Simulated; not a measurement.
Results of a calculation; reference values are marked as such.
Rf3+, 101 electrons, occupied as [Rn] 5f14 7p1 (not the ground configuration). Code: a radial shooting solver on a logarithmic mesh with Libxc functionals. Model: scalar-relativistic Kohn-Sham, LDA (Slater exchange, Perdew-Wang correlation), spin-polarised, spherical densities, finite nucleus; open shells are filled with parallel spins first (spin-orbit coupling, left out, can overturn this in heavy ions); Fermi nuclear charge, rms radius 5.95 fm (estimated from 0.836 A^(1/3) + 0.57 fm).

Unscreened Slater integrals over Kohn-Sham orbitals (cm^-1). They are taken over the spin-up orbitals.

integral    value
F0(7p,7p)   57884
F2(7p,7p)   32283
F0(7p,5f)   74585
F2(7p,5f)   13363
G2(7p,5f)  3604.2
G4(7p,5f)  3245.8
F0(7p,6p)   71629
F2(7p,6p)   19937
G0(7p,6p)  3687.9
G2(7p,6p)  5226.1
F0(7p,6s)   73422
G1(7p,6s)  6946.1
F0(5f,5f)  213680
F2(5f,5f)  106630
F4(5f,5f)   69993
F6(5f,5f)   51557
F0(5f,6p)  159440
F2(5f,6p)   67027
G2(5f,6p)   39248
G4(5f,6p)   29676
F0(5f,6s)  187580
G3(5f,6s)   54944
F0(6p,6p)  138050
F2(6p,6p)   75707
F0(6p,6s)  151890
G1(6p,6s)   91383
F0(6s,6s)  173460

Derived for the open shells (J is the average intra-shell exchange parameter used in DFT+U). 7p: J = F2/5 = 6457 cm^-1.

Timing: the run behind this took 0.47 s on one thread (processor not recorded).
